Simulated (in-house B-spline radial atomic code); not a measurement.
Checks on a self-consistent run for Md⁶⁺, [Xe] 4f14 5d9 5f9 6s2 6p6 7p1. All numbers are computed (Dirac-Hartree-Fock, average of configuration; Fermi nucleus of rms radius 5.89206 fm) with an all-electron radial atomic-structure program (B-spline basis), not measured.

```json
{"orbital": "1s1/2", "q": "2", "ε (Eh)": "-5394.09299", "<1/r>": "146.357", "<r²>": "0.000198893", "small-component weight": "0.15893"}
{"orbital": "2s1/2", "q": "2", "ε (Eh)": "-1055.98338", "<1/r>": "37.8732", "<r²>": "0.00288004", "small-component weight": "0.038221"}
{"orbital": "2p1/2", "q": "2", "ε (Eh)": "-1021.06014", "<1/r>": "37.8882", "<r²>": "0.00193996", "small-component weight": "0.038462"}
{"orbital": "2p3/2", "q": "4", "ε (Eh)": "-794.54347", "<1/r>": "25.4027", "<r²>": "0.00309207", "small-component weight": "0.031131"}
{"orbital": "3s1/2", "q": "2", "ε (Eh)": "-280.68312", "<1/r>": "13.6091", "<r²>": "0.0187114", "small-component weight": "0.013304"}
{"orbital": "3p1/2", "q": "2", "ε (Eh)": "-264.66266", "<1/r>": "13.5233", "<r²>": "0.0166497", "small-component weight": "0.013282"}
{"orbital": "3p3/2", "q": "4", "ε (Eh)": "-210.73974", "<1/r>": "10.2172", "<r²>": "0.0226335", "small-component weight": "0.011137"}
{"orbital": "3d3/2", "q": "4", "ε (Eh)": "-186.06781", "<1/r>": "10.0986", "<r²>": "0.0168266", "small-component weight": "0.010991"}
{"orbital": "3d5/2", "q": "6", "ε (Eh)": "-175.85992", "<1/r>": "9.50222", "<r²>": "0.0183903", "small-component weight": "0.010486"}
{"orbital": "4s1/2", "q": "2", "ε (Eh)": "-79.95365", "<1/r>": "5.82418", "<r²>": "0.0851175", "small-component weight": "0.0049814"}
{"orbital": "4p1/2", "q": "2", "ε (Eh)": "-72.45901", "<1/r>": "5.71673", "<r²>": "0.083939", "small-component weight": "0.0048848"}
{"orbital": "4p3/2", "q": "4", "ε (Eh)": "-57.58365", "<1/r>": "4.61625", "<r²>": "0.108583", "small-component weight": "0.0041111"}
{"orbital": "4d3/2", "q": "4", "ε (Eh)": "-45.82267", "<1/r>": "4.43242", "<r²>": "0.105808", "small-component weight": "0.0038703"}
{"orbital": "4d5/2", "q": "6", "ε (Eh)": "-43.18240", "<1/r>": "4.22235", "<r²>": "0.11336", "small-component weight": "0.0036824"}
{"orbital": "5s1/2", "q": "2", "ε (Eh)": "-22.04237", "<1/r>": "2.63022", "<r²>": "0.347685", "small-component weight": "0.0017117"}
{"orbital": "5p1/2", "q": "2", "ε (Eh)": "-18.82131", "<1/r>": "2.52173", "<r²>": "0.369464", "small-component weight": "0.0016131"}
{"orbital": "5p3/2", "q": "4", "ε (Eh)": "-14.91663", "<1/r>": "2.1129", "<r²>": "0.473245", "small-component weight": "0.0013299"}
{"orbital": "4f5/2", "q": "6", "ε (Eh)": "-27.70384", "<1/r>": "3.97881", "<r²>": "0.101818", "small-component weight": "0.0033218"}
{"orbital": "4f7/2", "q": "8", "ε (Eh)": "-26.97553", "<1/r>": "3.90032", "<r²>": "0.105261", "small-component weight": "0.003244"}
{"orbital": "5d3/2", "q": "3.6", "ε (Eh)": "-10.14567", "<1/r>": "1.90465", "<r²>": "0.562741", "small-component weight": "0.001121"}
{"orbital": "5d5/2", "q": "5.4", "ε (Eh)": "-9.54538", "<1/r>": "1.82315", "<r²>": "0.60311", "small-component weight": "0.0010555"}
{"orbital": "5f5/2", "q": "3.8571", "ε (Eh)": "-4.14881", "<1/r>": "1.42991", "<r²>": "0.950367", "small-component weight": "0.00068474"}
{"orbital": "5f7/2", "q": "5.1429", "ε (Eh)": "-4.04703", "<1/r>": "1.39975", "<r²>": "0.987569", "small-component weight": "0.00066123"}
{"orbital": "6s1/2", "q": "2", "ε (Eh)": "-6.07552", "<1/r>": "1.16791", "<r²>": "1.50757", "small-component weight": "0.0004819"}
{"orbital": "6p1/2", "q": "2", "ε (Eh)": "-4.89888", "<1/r>": "1.08307", "<r²>": "1.72946", "small-component weight": "0.00042686"}
{"orbital": "6p3/2", "q": "4", "ε (Eh)": "-4.04630", "<1/r>": "0.915437", "<r²>": "2.25399", "small-component weight": "0.00033035"}
{"orbital": "7p1/2", "q": "0.33333", "ε (Eh)": "-1.96967", "<1/r>": "0.480836", "<r²>": "7.74164", "small-component weight": "0.00010486"}
{"orbital": "7p3/2", "q": "0.66667", "ε (Eh)": "-1.78974", "<1/r>": "0.430682", "<r²>": "9.41483", "small-component weight": "8.9141e-05"}
```

Electron-electron repulsion V_ee = 12258.3235 hartree.

What total energy follows from the eigenvalues?

The eigenvalues count the repulsion twice, so E = Σqε - V_ee = -23519.363 - 12258.324 = -35777.687 hartree; the run printed -35777.687.

Does the Dirac virial theorem hold?

For a point nucleus E = -2c²Σq·w, with w the small-component weight. Here Σq·w = 0.95096 and c = 137.0360, so the ratio E/(-2c²Σq·w) is 1.001726; the finite nucleus accounts for the departure from 1.

What diamagnetic shielding (Lamb formula) and susceptibility (Langevin formula) do the radii give?

σ = (α²/3)Σq<1/r> = 934.857/(3·137.036²) = 16594 ppm, and χ = -0.79199×10⁻⁶·Σq<r²> = -35.95×10⁻⁶ cm³/mol with Σq<r²> = 45.392 bohr². Both are non-relativistic formulas without the paramagnetism of open shells; for so heavy an element the full relativistic shielding is larger by tens of per cent and can be twice as large.

Timing: the calculation behind this took 1.8 s on one thread (processor not recorded).
